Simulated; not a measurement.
The numbers below are computed, except where a source is named.
All-electron atom: La4+ in [Kr] 4d10 5s2 5p5 (the NIST ground configuration).

Level of theory: Dirac Kohn-Sham, LDA (Slater exchange, Perdew-Wang correlation), spin-unpolarised, spherical densities, finite nucleus; open shells are shared between the two j in proportion to 2j + 1; Fermi nuclear charge, rms radius 4.855 fm (a radial shooting solver on a logarithmic mesh with Libxc functionals).

Energy parts (eV):
part                      energy
total                 -230956.62
kinetic                247084.62
electron-nucleus      -560048.58
Hartree                 87346.94
exchange-correlation    -5339.60

Orbitals (lengths in bohr, moments of r in powers of bohr; r(90%) holds 90 % of the orbital's charge):
orbital     occ.  eigenvalue (eV)      <r>  r(90%)      <r^4>
1s1/2          2        -38713.88  0.02509  0.0452  1.924e-06
2s1/2          2        -6194.064   0.1071   0.166  0.0003186
2p1/2          2        -5846.903  0.08994   0.148  0.0002008
2p3/2          4        -5434.307  0.09604   0.156  0.0002483
3s1/2          2        -1354.522   0.2852   0.419    0.01315
3p1/2          2        -1207.769   0.2749   0.413    0.01228
3p3/2          4        -1127.388   0.2870   0.430    0.01443
3d3/2          4        -869.2189   0.2579   0.404    0.01116
3d5/2          6        -852.0005   0.2616   0.409    0.01173
4s1/2          2        -303.3874   0.6542   0.941     0.3399
4p1/2          2        -249.3488   0.6742   0.982     0.4005
4p3/2          4        -232.0858   0.7015    1.02     0.4685
4d3/2          4        -143.2649   0.7606    1.14     0.7303
4d5/2          6        -140.2618   0.7702    1.16     0.7673
5s1/2          2         -74.7555    1.512    2.16      9.370
5p1/2    1.66667         -59.2235    1.661    2.39      13.99
5p3/2    3.33333         -56.3185    1.725    2.48      16.20

The highest occupied level is 5p3/2 at -56.319 eV. For comparison, the ionisation energy in NIST's Atomic Spectra Database is 62 eV (semi-empirical). In exact Kohn-Sham theory the highest level is minus the ionisation energy, but local and semilocal functionals leave it too shallow, through self-interaction and a potential that decays too fast; potentials with the right tail come closer.

Beside tabulated values, note that spin-unpolarised runs miss the spin-polarisation part of the exchange energy of open shells.

Time and hardware: the calculation behind this needed 0.16 s of wall time on one thread (processor not recorded).
